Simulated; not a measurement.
Calculated with an electronic-structure code (gas phase, PBE0-D4/def2-TZVP geometries, no zero-point term in ΔE). CCSD(T)/CBS is the MP2 limit (def2-TZVPP, def2-QZVPP) plus CCSD(T) − MP2 in def2-TZVPP, frozen cores. DFT in def2-TZVPP. B3LYP here is the variant with VWN-RPA as its local correlation; programs differ in this. For As outer-core shells are correlated without core-valence functions, which leaves a few kJ/mol of doubt a bond. Scalar relativity is left out up to krypton. Each species was taken in one conformer, which may not be the lowest.

Consider the β-hydride elimination: `CC[As]([SiH3])C(C)C` → `CC[AsH][SiH3]` + `C=CC`.

`CC[As]([SiH3])C(C)C`:

Z-matrix (Å, degrees):
```
C
C 1 1.518
H 1 1.093 2 111.1
H 1 1.093 2 111.6 3 119.7
H 1 1.093 2 111.5 3 -120.2
As 2 1.984 1 111.6 3 175.9
H 2 1.092 1 110.9 3 -60.8
H 2 1.094 1 110.7 3 58.5
C 6 1.999 2 100.0 1 175.2
Si 6 2.362 2 96.6 1 74.5
C 9 1.516 6 116.0 2 -54.8
C 9 1.520 6 108.7 2 178.4
H 9 1.096 6 102.3 2 63.6
H 10 1.489 6 110.1 2 154.4
H 10 1.491 6 113.1 2 32.8
H 10 1.488 6 109.1 2 -87.2
H 11 1.096 9 110.4 6 174.4
H 11 1.094 9 111.3 6 -66.9
H 11 1.091 9 112.6 6 54.3
H 12 1.092 9 111.8 6 -53.3
H 12 1.094 9 111.1 6 67.2
H 12 1.095 9 110.6 6 -173.8
```

`CC[AsH][SiH3]`:

Cartesian coordinates in Å:
```
C 1.417 -1.342 1.074
C 0.619 -0.653 -0.018
As 0.080 1.181 0.530
Si -1.487 1.534 -1.198
H 1.752 -2.331 0.749
H 0.818 -1.477 1.978
H 2.302 -0.763 1.348
H 1.222 -0.531 -0.922
H -0.265 -1.233 -0.289
H -1.010 0.738 1.501
H -2.326 2.719 -0.875
H -2.372 0.356 -1.415
H -0.749 1.803 -2.462
```

`C=CC`:

Cartesian coordinates in Å:
```
C 1.313 0.275 0.346
C -0.007 0.396 0.373
C -0.958 -0.407 -0.446
H 1.802 -0.446 -0.302
H 1.952 0.890 0.968
H -0.451 1.134 1.039
H -1.652 -0.963 0.191
H -1.569 0.240 -1.084
H -0.432 -1.120 -1.084
```

**Question.** Is it downhill or uphill in electronic energy at CCSD(T)/CBS, and by how much? (An estimate is asked.)

**Answer.** Computed: Uphill: ΔE = +110.2 kJ/mol.

**Question.** What do these levels give: LDA (SPW92), BLYP-D4, PBE0-D4, r2SCAN0-D4, BHLYP-D4, B2PLYP, PBE0, B3LYP, CAM-B3LYP, HF/def2-TZVPP, SCS-MP2/def2-QZVPP, MP2/CBS(def2)? (An estimate is asked.)

**Answer.** The calculation gave: LDA (SPW92) 139.8, BLYP-D4 90.2, PBE0-D4 118.9, r2SCAN0-D4 115.6, BHLYP-D4 105.4, B2PLYP 87.3, PBE0 99.9, B3LYP 64.6, CAM-B3LYP 81.7, HF/def2-TZVPP 53.3, SCS-MP2/def2-QZVPP 108.6, MP2/CBS(def2) 127.3 kJ/mol.

Largest T1 diagnostic among the species: 0.011.

At CCSD(T), def2-SVP lies −6.9 kJ/mol from the extrapolated value and def2-TZVPP −0.7 kJ/mol. The D4 term adds +33.2 kJ/mol with B3LYP and +19.0 kJ/mol with PBE0; it sums over pairs of atoms, weighted by their polarisabilities, and B3LYP, whose exchange is more repulsive, gets the larger term. From r2SCAN to r2SCAN0 (25 % exact exchange), in def2-TZVPP and without D4, ΔE moves by +5.9 kJ/mol.

Wall times of runs on species here (9 to 22 atoms): BLYP-D4/def2-TZVPP single point (3 runs), 0.85 to 5.5 s each on 2 to 4 threads, plus one NVIDIA H100 GPU for one of the runs; BHLYP-D4/def2-TZVPP single point (3 runs), 1.1 to 3.9 s each on 2 to 4 threads, plus one NVIDIA H100 GPU for one of the runs; PBE0-D4/def2-TZVPP single point (3 runs), 1.2 to 4.7 s each on 2 to 4 threads, plus one NVIDIA H100 GPU for one of the runs; MP2/def2-QZVPP single point (3 runs), 7.5 to 30 s each on 2 to 4 threads, plus one NVIDIA H100 GPU for one of the runs; PBE0-D4/def2-TZVP relaxation (3 runs), 17 to 35 s each on 2 to 4 threads, plus one NVIDIA H100 GPU for one of the runs; PBE0-D4/def2-TZVP vibrational analysis (2 runs), 38 s to 3.4 min each on 2 to 4 threads. They ran on AMD EPYC 7R13 or Arm Neoverse V2 (where recorded). Some hosts and some GPUs were shared with other jobs. The program was a development build.
